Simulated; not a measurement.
Exchange energies: the exact (Fock) value of the Kohn-Sham orbitals and density-functional approximations, in hartree. Species: Mt4+ [Rn] 5f14 6d5; Se4+ [Ar] 3d10 4s2; Cs+ [Xe]; Mt4+ [Rn] 5f14 6d5. All-electron calculation, non-relativistic Kohn-Sham, r2SCAN, spin-polarised, spherical densities, point nucleus; meta-GGA in the generalised Kohn-Sham scheme. Program: a radial shooting solver on a logarithmic mesh with Libxc functionals. Every spin shell is full or empty, so the densities are truly spherical. Functionals are evaluated on that one density, not self-consistently.

| functional | Mt4+ | Se4+ | Cs+ | Mt4+ |
|---|---|---|---|---|
| exact | -568.800 | -84.1241 | -183.986 | -568.800 |
| LDA | -549.80 | -79.377 | -175.32 | -549.80 |
| revPBE | -567.12 | -84.023 | -183.39 | -567.12 |
| OPTX | -581.43 | -84.904 | -186.36 | -581.43 |
| WC | -565.49 | -83.343 | -182.41 | -565.49 |
| AM05 | -550.66 | -79.796 | -175.88 | -550.66 |
| B86b | -568.44 | -84.260 | -183.91 | -568.44 |
| MS2 | -564.75 | -83.836 | -182.83 | -564.75 |
| TASK | -559.59 | -82.057 | -179.93 | -559.59 |

Run times: 4 timed runs behind this took 0.21 to 0.27 s of wall time each, on one thread (processor not recorded).
